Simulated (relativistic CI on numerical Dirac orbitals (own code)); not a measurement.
Fm2+ (5f12) in a crystal field

Calculated by Dirac-Coulomb-Breit CI, KLI orbitals optimised for each configuration, model QED (radiative potential, 1s self-energy scaled to tabulated hydrogen-like ionisation energies), valence Slater integrals scaled by 0.85, one configuration in a parametric crystal field (own radial code).

Field parameters in Wybourne normalisation; cubic f-shell fields have B⁴₄ = √(5/14) B⁴₀ and B⁶₄ = −√(7/2) B⁶₀. The field is a parameter set, without covalency.

S and J are read from ⟨S²⟩ = S(S + 1) and ⟨J²⟩ = J(J + 1) of each level; they are not fictitious spins.

C2v, B20 = -970, B22 = -320, B40 = -690, B42 = -550, B44 = -760, B60 = 790, B62 = -30, B64 = 680, B66 = 700 cm⁻¹, the lowest 10 levels:

| E (cm⁻¹) | Degeneracy | S | J |
| --- | --- | --- | --- |
| 0.0 | 1 | 0.98 | 6.00 |
| 38.5 | 1 | 0.98 | 6.00 |
| 261 | 1 | 0.98 | 6.00 |
| 419 | 1 | 0.98 | 5.99 |
| 452 | 1 | 0.98 | 6.00 |
| 581 | 1 | 0.98 | 6.00 |
| 586 | 1 | 0.98 | 6.00 |
| 683 | 1 | 0.98 | 5.99 |
| 703 | 1 | 0.98 | 5.97 |
| 746 | 1 | 0.98 | 5.99 |

D4h, B20 = -340, B40 = -1690, B44 = 1830, B60 = 1110, B64 = 1020 cm⁻¹, the lowest 10 levels:

| E (cm⁻¹) | Degeneracy | Irrep | S | J |
| --- | --- | --- | --- | --- |
| 0.0 | 1 | B2 | 0.98 | 6.00 |
| 42.7 | 1 | B1 | 0.98 | 5.98 |
| 99.8 | 1 | B2 | 0.98 | 5.98 |
| 133 | 2 | E | 0.98 | 5.99 |
| 277 | 1 | A1 | 0.98 | 5.99 |
| 604 | 1 | A2 | 0.98 | 5.99 |
| 655 | 2 | E | 0.98 | 5.98 |
| 729 | 1 | A1 | 0.97 | 5.95 |
| 748 | 2 | E | 0.98 | 5.99 |
| 794 | 1 | B1 | 0.98 | 5.99 |

Oh, B40 = -970, B60 = 1100 cm⁻¹, the lowest 16 levels:

| E (cm⁻¹) | Degeneracy | Irrep | S | J |
| --- | --- | --- | --- | --- |
| 0.0 | 1 | A2 | 0.98 | 6.00 |
| 247 | 3 | T2 | 0.98 | 5.99 |
| 549 | 2 | E | 0.98 | 5.99 |
| 658 | 3 | T1 | 0.98 | 6.00 |
| 675 | 1 | A1 | 0.98 | 6.00 |
| 948 | 3 | T2 | 0.98 | 6.00 |
| 3444 | 1 | A1 | 0.72 | 4.00 |
| 3916 | 3 | T1 | 0.75 | 4.01 |
| 4055 | 3 | T2 | 0.74 | 4.01 |
| 4301 | 2 | E | 0.76 | 4.02 |
| 13196 | 3 | T2 | 0.86 | 3.95 |
| 13468 | 2 | E | 0.84 | 3.77 |
| 13668 | 3 | T1 | 1.00 | 5.00 |
| 13818 | 3 | T1 | 1.00 | 5.00 |
| 13852 | 3 | T2 | 0.81 | 3.59 |
| 14168 | 2 | E | 0.83 | 3.78 |

D3d, B20 = 830, B40 = 1010, B43 = 1150, B60 = 820, B63 = -130, B66 = -450 cm⁻¹, the lowest 10 levels:

| E (cm⁻¹) | Degeneracy | Irrep | S | J |
| --- | --- | --- | --- | --- |
| 0.0 | 1 | A1 | 0.98 | 6.00 |
| 70.2 | 2 | E | 0.98 | 5.99 |
| 167 | 1 | A2 | 0.98 | 6.00 |
| 173 | 2 | E | 0.98 | 5.99 |
| 350 | 1 | A1 | 0.98 | 5.99 |
| 378 | 2 | E | 0.98 | 5.99 |
| 587 | 2 | E | 0.98 | 6.00 |
| 713 | 1 | A1 | 0.98 | 5.99 |
| 720 | 1 | A2 | 0.98 | 5.99 |
| 3531 | 1 | A1 | 0.74 | 4.03 |

D4h, B20 = 430, B40 = 460, B44 = 1810, B60 = 850, B64 = 1190 cm⁻¹, the lowest 10 levels:

```tsv
E (cm⁻¹)	Degeneracy	Irrep	S	J
0.0	1	B2	0.98	5.99
90.6	2	E	0.98	5.99
252	1	A1	0.98	5.99
467	1	A2	0.98	6.00
581	1	B1	0.98	5.98
629	1	B2	0.98	5.97
664	2	E	0.98	5.99
748	1	A1	0.98	5.99
767	2	E	0.98	6.00
839	1	B1	0.98	6.00
```

The next free-ion level lies 3413 cm⁻¹ above the lowest; the field splits the ground level into components whose J stays near 6 as long as their spread is small against that gap.

Levels of this model without a field, named by their leading LS term: ³H6 0, ³F4 3413, ¹D2 13085, ³H5 13093, ³H4 16647, ³F3 17650, ³P2 27343, ³P0 29159 cm⁻¹.
